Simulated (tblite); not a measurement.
Compound: CH₁₁ClOSi₅.
Numbering: `[OH:1][Si:2]1([CH2:3][Cl:4])[SiH2:5][SiH2:6][SiH2:7][SiH2:8]1` (hydrogens: H9 on O1; H10, H11 on C3; H12, H13 on Si5; H14, H15 on Si6; H16, H17 on Si7; H18, H19 on Si8)

The geometry is computed with GFN2-xTB (gas phase).

Task: What internal coordinates does the optimisation give?

Result: 
```csv
bond,length (pm)
O1–Si2,163.5
Si2–C3,192.7
C3–Cl4,179.2
Si2–Si5,233.5
"Si5–Si6, Si7–Si8",233.7
Si6–Si7,234.2
Si2–Si8,234.4
O1–H9,95.5
"C3–H10, C3–H11",108.7
"Si5–H12, Si8–H19",146.8
"Si5–H13, Si8–H18",147.1
"Si6–H14, Si7–H17",146.9
"Si6–H15, Si7–H16",146.9
```

Bonds in one row agree within 1 pm and their mean is given. A selection of angles:
```csv
angle,degrees
O1–Si2–C3,107.1
O1–Si2–Si5,103.5
O1–Si2–Si8,112.0
C3–Si2–Si5,112.3
C3–Si2–Si8,110.3
Si5–Si2–Si8,111.4
Si2–C3–Cl4,109.5
Si2–Si5–Si6,105.1
Si5–Si6–Si7,109.1
H9–O1–Si2,121.9
```

Dihedral angles: O1–Si2–C3–Cl4 -60° (synclinal); O1–Si2–Si5–Si6 114° (anticlinal); Si2–Si5–Si6–Si7 5° (synperiplanar); Si5–Si6–Si7–Si8 -3° (synperiplanar); Si6–Si7–Si8–Si2 -1° (synperiplanar); O1–Si2–Si8–Si7 -111° (anticlinal); H9–O1–Si2–C3 47° (synclinal). The mirror-image conformer, all signs reversed, is as good.

Si6 (SiH2 silicon) is distorted tetrahedral (angles from 102.8° to 111.6°). Si2 (oxygen-bound silicon) is distorted tetrahedral (angles from 103.5° to 112.3°). Si5 (SiH2 silicon) is distorted tetrahedral (angles from 103.4° to 113.8°). Of the pairs four or more bonds apart, Cl4···H9 is among the closest relative to their van der Waals radii: 3.08 Å, 104 % of the sum of Bondi's values. The 5-membered ring Si2–Si5–Si6–Si7–Si8 has internal angles of 105.1° to 111.4° (sum 540°, against 540° for a flat polygon); it is slightly puckered (a soft mode that the optimisation may not have finished), 0.04 Å rms from its mean plane, widest ring torsion 6°.

Point group: C1 (no symmetry element, even within 0.4 Å). Its GFN2-xTB frequencies are all real (lowest 17 cm⁻¹). One conformer, not necessarily the lowest (H–O1–Si2–C3 47°, O1–Si2–C3–Cl4 -60°). 3 starts were optimised and ended at 0.00, 0.11 and 0.13 kcal/mol (GFN2-xTB); the lowest of these is shown.

Wall-clock times with 19 atoms in the input: GFN2-xTB harmonic vibrations run, 1.6 s; GFN2-xTB geometry optimisation, 3 s. They ran on one thread of Arm Neoverse V1. The times give a sense of scale, and aren't a controlled comparison. The hosts were shared with other jobs, which can slow a run.
